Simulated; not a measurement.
Neutral ytterbium, 70 electrons, occupied as [Xe] 4f14 6s2 (the NIST ground configuration).

Method: non-relativistic Kohn-Sham, exchange-only PBE, spin-polarised, spherical densities, point nucleus; relativity is left out, which matters for an element this heavy; computed with a radial shooting solver on a logarithmic mesh with Libxc functionals.

Energy parts (eV):
total: -364392.11
kinetic: 364392.11
electron-nucleus: -867978.83
Hartree: 146692.38
exchange: -7497.78

Orbitals (lengths in bohr, moments of r in powers of bohr):
orbital  occ.  eigenvalue (eV)   <1/r>
1s          2        -56756.14   69.46
2s          2        -9201.988   16.24
2p          6        -8796.057   16.27
3s          2        -2054.227   6.200
3p          6        -1868.900   6.147
3d         10        -1523.574   6.062
4s          2        -389.2187   2.651
4p          6        -313.8863   2.556
4d         10        -177.8585   2.347
5s          2         -44.5846  0.9870
5p          6         -25.0737  0.8575
4f         14          -6.4134   1.785
6s          2          -3.0200  0.2883

The highest occupied level is 6s at -3.020 eV. The density falls to 0.001 e/bohr^3 at r = 5.20 bohr. The electron density at the nucleus is 2.45e+05 e/bohr^3. Virial ratio -V/T = 2.00000.

Time and hardware: the run behind this took 0.43 s of wall time on one thread (processor not recorded).
